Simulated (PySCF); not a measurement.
These are ωB97X-D3(BJ)/def2-TZVP // PBE0-D3(BJ)/def2-TZVP in PySCF 2.14.0 values and carry that method's errors. All species are isolated molecules in the gas phase. Delta-SCF ions had no search for a lower state. Excitations are Tamm–Dancoff values on a coarser integration grid. The basis has no diffuse functions, so Rydberg states are missing or too high.

Reference species (SMILES): `C/C=[SiH]/C` (neutral, multiplicity 1).

| Property | Result |
|---|---|
| HOMO–LUMO gap | 9.51 eV |
| vertical ionisation energy (Delta-SCF) | 7.78 eV |
| T1 excitation (TDA) | 2.87 eV |
| HOMO | -8.02 eV |

Changed species: `[SiH3]/C=C\C`.

**Question.** Give the shifts of the HOMO–LUMO gap, vertical ionisation energy (Delta-SCF), T1 excitation (TDA) and HOMO.

**Answer.** the HOMO–LUMO gap goes up by 2.10 eV, to 11.61 eV; the vertical ionisation energy (Delta-SCF) increases by 1.94 eV, to 9.72 eV; the T1 excitation (TDA) increases by 1.40 eV, to 4.27 eV; the HOMO falls by 1.87 eV, to -9.89 eV.
